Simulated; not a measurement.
Input file:

```yaml
crystal:
  lattice:
    - [7.53, 0.0, 0.0]
    - [-3.765, 6.521171, 0.0]
    - [0.0, 0.0, 13.0]
  atoms:
    - { symbol: B, position: [0.0, 0.0, 0.07692308] }
    - { symbol: "N", position: [0.22222222, 0.11111112, 0.07692308] }
    - { symbol: B, position: [1.0e-08, 0.33333335, 0.07692308] }
    - { symbol: "N", position: [0.22222223, 0.44444446, 0.07692308] }
    - { symbol: B, position: [1.0e-08, 0.6666667, 0.07692308] }
    - { symbol: "N", position: [0.22222224, 0.77777781, 0.07692308] }
    - { symbol: B, position: [0.33333333, 0.0, 0.07692308] }
    - { symbol: "N", position: [0.55555556, 0.11111112, 0.07692308] }
    - { symbol: B, position: [0.33333334, 0.33333335, 0.07692308] }
    - { symbol: "N", position: [0.55555557, 0.44444446, 0.07692308] }
    - { symbol: B, position: [0.33333335, 0.6666667, 0.07692308] }
    - { symbol: "N", position: [0.55555557, 0.77777781, 0.07692308] }
    - { symbol: B, position: [0.66666667, 0.0, 0.07692308] }
    - { symbol: "N", position: [0.88888889, 0.11111112, 0.07692308] }
    - { symbol: B, position: [0.66666667, 0.33333335, 0.07692308] }
    - { symbol: "N", position: [0.8888889, 0.44444446, 0.07692308] }
    - { symbol: B, position: [0.66666668, 0.6666667, 0.07692308] }
    - { symbol: "N", position: [0.88888891, 0.77777781, 0.07692308] }
    - { symbol: Cl, position: [0.33333333, 0.0, 0.22384615] }
    - { symbol: H, position: [0.07407408, 0.14814815, 0.12923077] }
basis:
  ecutwfc: 420.0
kpoints:
  mp_grid: { grid: [2, 2, 1] }
hamiltonian:
  xc: pbe
  dispersion: d3bj
scf:
  occupations: { method: gaussian, width: 0.05 }
  lower_state_search: "off"
relax:
  f_tol: 0.03
  max_steps: 60
  adjacent_minimum: "off"
output:
  write_density: true
  write_potential: true
  elf: true
  volumetric_format: npy
```

Command:

```bash
$ dft run input.yaml --threads 1 --pin off --max-ram 3072MiB --backend cpu --events-out ev --progress --plain --runs-dir out
```

Hardware: 1 thread of Arm Neoverse V2, on a shared host.

Question: Roughly how long does this run take, and how much memory?

Answer: 90 s, with a peak of 0.76 GiB, for 13 ionic steps.
